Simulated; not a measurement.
Reactions of C$_{3}$H$_{9}$ClSi, SMILES `CC([SiH3])CCl`.

Calculated with an electronic-structure code (gas phase, PBE0-D4/def2-TZVP geometries, no zero-point term in ΔE). CCSD(T)/CBS adds triple-zeta CCSD(T) − MP2 to the extrapolated MP2 energy (def2 sets, frozen cores). This one scheme is used for every species. DFT in def2-TZVPP. B3LYP here is the variant with VWN-RPA as its local correlation; programs differ in this. Elements past krypton have def2 core potentials. For Br, Hf outer-core shells are correlated without core-valence functions, which leaves a few kJ/mol of doubt a bond. Scalar relativity is left out up to krypton. Each species was taken in one conformer, which may not be the lowest.

```tsv
reaction	CCSD(T)/CBS(def2) (kJ/mol)
`CC([SiH3])CCl` + H₂ → `CCCCl` + SiH₄	?
`CC([SiH3])CCl` + `C=NBC` → `C=NB[SiH3]` + `CC(C)CCl`	29
`CC([SiH3])CCl` + `[ZnH2]` → `Cl[CH2][ZnH]` + `CC[SiH3]`	-16
`CC([SiH3])CCl` + PH₃ → `[SiH3]P` + `CCCCl`	?
`CC([SiH3])CCl` + HBr → `ClCBr` + `CC[SiH3]`	36
`CC([SiH3])CCl` + `CSS` → `[SiH3]SS` + `CC(C)CCl`	-72
`CC([SiH3])CCl` + `C[O][Hf]([NH2])([OH])[OH]` → `C[O][Hf]([NH2])([OH])[O][SiH3]` + `CCCCl`	-130
`CC([SiH3])CCl` + H–F → `FC([SiH3])CCl` + CH₄	?
`CC([SiH3])CCl` → `C[SiH2]CCCl`	-44
`CC([SiH3])CCl` → `C[Si](C)(C)Cl`	-270
```

Q: Fill in the missing values. (Estimate.)

A: the program gave: `CC([SiH3])CCl` + H₂ → `CCCCl` + SiH₄: -31.6 kJ/mol; `CC([SiH3])CCl` + PH₃ → `[SiH3]P` + `CCCCl`: -31.0 kJ/mol; `CC([SiH3])CCl` + H–F → `FC([SiH3])CCl` + CH₄: +57.8 kJ/mol.

Largest T1 diagnostic: 0.017, for `C=NB[SiH3]`.

Wall times of runs on species here (2 to 16 atoms): PBE0-D4/def2-TZVPP single point (23 runs), 0.05 to 4.8 s each on 2 to 4 threads, plus one NVIDIA H100 GPU for 2 of the runs; PBE0-D4/def2-TZVP vibrational analysis (20 runs), 0.15 s to 5 min each on 2 to 4 threads, plus one NVIDIA H100 GPU for 2 of the runs. They ran on various AMD EPYC, Arm Neoverse and Intel Xeon processors (where recorded). Some hosts and some GPUs were shared, so the times are rough. The program was a development build.
